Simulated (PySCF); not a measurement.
[Cu(NCH)6]2+: Cu(II) (d9), charge +2. The structure is a model geometry with rigid ligands and bond lengths from ionic radii and bond length changed to 1.02 of its base value, not a minimum; coordination octahedral, point group Oh, metal–donor distances 2.19 Å.

```
19

Cu    0.000    0.000    0.000
N     0.000    0.000    2.193
C     0.000    0.000    3.343
H     0.000    0.000    4.423
N     0.000    0.000   -2.193
C     0.000    0.000   -3.343
H     0.000    0.000   -4.423
N     2.193    0.000    0.000
C     3.343    0.000    0.000
H     4.423    0.000    0.000
N    -2.193    0.000    0.000
C    -3.343    0.000    0.000
H    -4.423    0.000    0.000
N     0.000    2.193    0.000
C     0.000    3.343    0.000
H     0.000    4.423    0.000
N     0.000   -2.193    0.000
C     0.000   -3.343    0.000
H     0.000   -4.423    0.000
```

Method (PySCF 2.14, density fitting): CASSCF(9,5) with orbitals averaged over all microstates of the shell, strongly contracted NEVPT2 on the averaged canonical orbitals; basis x2c-TZVPall on the metal, x2c-SVPall elsewhere; spin-free X2C; gas phase; spin-orbit coupling by state interaction with the mean-field operator over all roots.

Question: What is the ground state?

Answer: 2Eg (S = 1/2, orbital degeneracy 2), with 6.0 electrons in the lower (t2g-type) set and 3.0 in the upper (eg-type) set, by NEVPT2.

Question: List the excited states of the same spin.

Answer: By NEVPT2: 2T2g at 6839 cm⁻¹ (1462 nm). All are electric-dipole forbidden at this geometry.

Question: Give the fitted ligand-field and repulsion parameters.

Answer: At NEVPT2 level: orbital energies 0, 0, 0, 6839, 6839 cm⁻¹; 10Dq = 6839 cm⁻¹; ζ = 810 cm⁻¹ (free ion 818).

Question: What are the magnetic parameters?

Answer: The ground state is orbitally degenerate (an E term, whose orbital moment is quenched to first order), so no simple spin Hamiltonian is given. The lowest spin-orbit level is 4-fold; the next lies at 6172.5 cm⁻¹. μeff is 2.17 μB at 300 K and 2.10 μB at 10 K; the spin-only value is 1.73 μB.

The ground state is orbitally degenerate in this regular structure, which would distort (Jahn–Teller), so its moment is that of the undistorted model. NEVPT2 lifts 2T2g from 4982 to 6839 cm⁻¹; on the d shell alone it tends to overshoot states that fill the eg-type orbitals.

The job took 28 s on one thread of Arm Neoverse V2 (shared host), with 246 basis functions and a peak of 0.68 GiB, launched as `OMP_NUM_THREADS=1 python lf_run.py task.json out`.
